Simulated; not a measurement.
[Al(CN)4]- (AlC4N4⁻). Charge -1, multiplicity 3. Geometry r2SCAN-D4/def2-SVPD, that of the charge -1 singlet.

```csv
atom,x (Å),y (Å),z (Å)
Al1,0.001,-0.001,0.001
C2,1.508,0.348,-1.228
N3,2.390,0.557,-1.961
C4,-0.314,-1.947,0.121
N5,-0.500,-3.095,0.193
C6,-1.623,0.890,-0.683
N7,-2.580,1.418,-1.089
C8,0.434,0.707,1.794
N9,0.683,1.124,2.853
```

At PBE-D4/def2-TZVPD the highest occupied level of the charge -1 triplet lies above zero (up to 0.81 eV). By energy differences its removal costs 1.14 eV (vertical, to the charge 0 doublet, at PBE-D4/def2-TZVPD); a positive level beside a positive removal energy at the same level points to self-interaction error. At PBE0-D4/def2-TZVPD a singlet of charge -1 lies 5.92 eV below the triplet at the same geometry.

**Question.** Estimate the α-spin orbital energies around the gap (eV) with PBE-D4/def2-TZVPD, PBE0-D4/def2-TZVPD.

**Answer.** 
```
orbital  PBE-D4/def2-TZVPD  PBE0-D4/def2-TZVPD
 HOMO−5              -5.00               -6.28
 HOMO−4              -4.94               -6.25
 HOMO−3              -4.88               -6.09
 HOMO−2              -4.81               -6.08
 HOMO−1              -4.73               -6.06
   HOMO               0.81               -0.77
   LUMO               1.37                2.20
 LUMO+1               1.57                2.59
 LUMO+2               2.01                3.02
 LUMO+3               2.08                3.12
 LUMO+4               2.72                3.19
 LUMO+5               3.30                4.13
 β HOMO              -4.66               -6.03
 β LUMO              -4.49               -2.96
```

Wall time of the runs with 9 atoms in the input: PBE-D4/def2-TZVPD single point, 47 s; PBE0-D4/def2-TZVPD single point, 2 min. They ran on 4 threads of Arm Neoverse N1. Launch command: `dft run in.yaml --threads 4 --pin off --events-out ev --progress --plain --max-ram 8704MiB`. Each time covers all that its run computed. The hosts were shared with other jobs. The program was a development build.
